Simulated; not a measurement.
Harmonic frequencies (cm⁻¹) at PBE0-D4/def2-TZVP from the program: 242, 308, 361, 642, 690, 796, 884, 966, 1006, 1183, 1279, 1457, 2699, 2746, 3174.

Each molecule was computed in one conformer, which needn't be the lowest.

(1) Which molecule is it?
A. `OB1CS1`
B. `B1OCS1`
C. `SB1CO1`
D. `SC1BO1`

Answers

(1) D.

Wall-clock times of runs on species here: PBE0-D4/def2-TZVP vibrational analysis (4 runs), 62 to 90 s each. They ran on 2 threads of Arm Neoverse V1 or Arm Neoverse V2. Shared hosts; development build.
